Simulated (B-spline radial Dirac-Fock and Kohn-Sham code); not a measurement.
**Po⁹⁺: scattering cross sections and density moments**

System: Po⁹⁺ in the configuration 1s2 2s2 2p6 3s2 3p6 3d10 4s2 4p6 4d10 4f14 5s2 5p6 5d7.

Method: relativistic Hartree-Fock (Dirac-Fock) wave functions, averaged over the configuration. Computed with an atomic code on a B-spline grid.

| Item | Value |
| --- | --- |
| Sum of ⟨r⟩ | 31.06 bohr |
| Sum of ⟨r²⟩ | 22.75 bohr² |
| Sum of ⟨1/r⟩ | 666.75 per bohr |
| Langevin diamagnetic susceptibility | -18.0 × 10⁻⁶ cm³/mol |
| Lamb shielding (α²/3)Σ⟨1/r⟩ | 11840 ppm |

Coherent scattering is the Thomson cross section weighted by f₀², without anomalous dispersion; incoherent scattering is Klein-Nishina weighted by S. The Lamb formula is the non-relativistic shielding expression. Electron correlation is left out. A dash stands where the photon energy is too low for the approximation behind that column; near and below the binding energies the other columns are rough too.

| hν (keV) | coherent (b) | incoherent (b) | incoherent per electron (b) |
| --- | --- | --- | --- |
| 1 | 3689 | – | – |
| 5 | 2797 | 5.010 | 0.0668 |
| 10 | 1760 | 11.10 | 0.148 |
| 30 | 497.4 | 23.67 | 0.316 |
| 50 | 238.1 | 28.34 | 0.378 |
| 100 | 77.63 | 30.43 | 0.406 |
| 200 | 22.92 | 27.90 | 0.372 |
| 1000 | 1.102 | 15.66 | 0.209 |

Incoherent scattering overtakes coherent scattering between 100 and 200 keV.
